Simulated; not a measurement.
Reactions of `[CH3][Al]([OH])[Br]`.

Gas-phase electronic energies from the program, PBE0-D4/def2-TZVP geometries. CBS: MP2 limit from def2 TZ/QZ plus the TZ coupled-cluster correction, frozen cores. This one scheme is used for every species, atoms too. Functionals use def2-TZVPP. B3LYP here is the variant with VWN-RPA as its local correlation; programs differ in this. No spin–orbit coupling; open shells (•) take unrestricted orbitals. Spin–orbit coupling would lower the free atoms: a little for Al, C, O; clearly for Br. Bonds to Br, Ga, Ge are less sure, by a few kJ/mol each and by 10 to 20 or more in all where they break to atoms, as the def2 sets lack core-valence functions. Scalar relativity is left out up to krypton. One conformer a species, not always the lowest.

| reaction | B3LYP-D4 (kcal/mol) | ωB97X-V (kcal/mol) | PBE-D4 (kcal/mol) | HF/CBS(def2) (kcal/mol) |
| --- | --- | --- | --- | --- |
| `[CH3][Al]([OH])[Br]` + H₂O → `[CH3][Al]([OH])[OH]` + HBr | 7.0 | 7.8 | 8.4 | 8.6 |
| `[CH3][Al]([OH])[Br]` + SiH₄ → `[CH3][Al]([SiH3])[Br]` + H₂O | 33.5 | 33.0 | 28.2 | 37.4 |
| `[CH3][Al]([OH])[Br]` + `[GaH2][GeH3]` → `[CH3][Al]([GaH2])[Br]` + `[OH][GeH3]` | 32.7 | 31.8 | 30.9 | 30.9 |
| `[CH3][Al]([OH])[Br]` + H₂S → `[CH3][Al]([OH])[SH]` + HBr | 12.9 | 13.2 | 11.7 | 15.6 |
| `[CH3][Al]([OH])[Br]` → `[OH][Al][Br]`• + `[CH3]`• | 83.1 | 89.1 | 84.0 | 60.4 |
| `[CH3][Al]([OH])[Br]` + NH₃ → `[CH3][Al]([NH2])[OH]` + HBr | 19.1 | 19.8 | 19.9 | 21.1 |
| `[CH3][Al]([OH])[Br]` + H–F → `[CH3][Al]([OH])[F]` + HBr | -6.1 | -5.4 | -4.3 | -6.0 |
| `[CH3][Al]([OH])[Br]` + HBr → `[OH][Al]([Br])[Br]` + CH₄ | -36.1 | -36.0 | -34.6 | -39.8 |
| `[CH3][Al]([OH])[Br]` + H₂O → `[OH][Al]([OH])[Br]` + CH₄ | -31.6 | -30.9 | -28.7 | -34.3 |
| `[CH3][Al]([OH])[Br]` → Al• + Br• + C• + 4 H• + O• | 687.7 | 692.1 | 698.1 | 517.2 |

Give the CCSD(T)/CBS values in the same order. (Best estimate.)

Computed: 8.7, 32.2, 32.6, 13.2, 88.1, 19.9, -4.2, -37.0, -30.4, 696.8 kcal/mol.

Largest T1 diagnostic: 0.018, for Al•.

Wall times of runs on species here (2 to 10 atoms): PBE0-D4/def2-TZVPP single point (20 runs), 0.15 to 6 s each on 2 to 4 threads; B3LYP-D4/def2-TZVPP single point (20 runs), 0.25 to 9 s each on 2 to 4 threads; CCSD(T)/def2-TZVPP single point (20 runs), 0.25 s to 2.7 min each on 2 to 4 threads, plus one NVIDIA H100 GPU for one of the runs; PBE0-D4/def2-TZVP vibrational analysis (19 runs), 0.8 s to 2.7 min each on 2 to 4 threads, plus one NVIDIA H100 GPU for one of the runs. They ran on various AMD EPYC, Arm Neoverse and Intel Xeon processors (where recorded). Some hosts and some GPUs were shared, and the program was a development build.
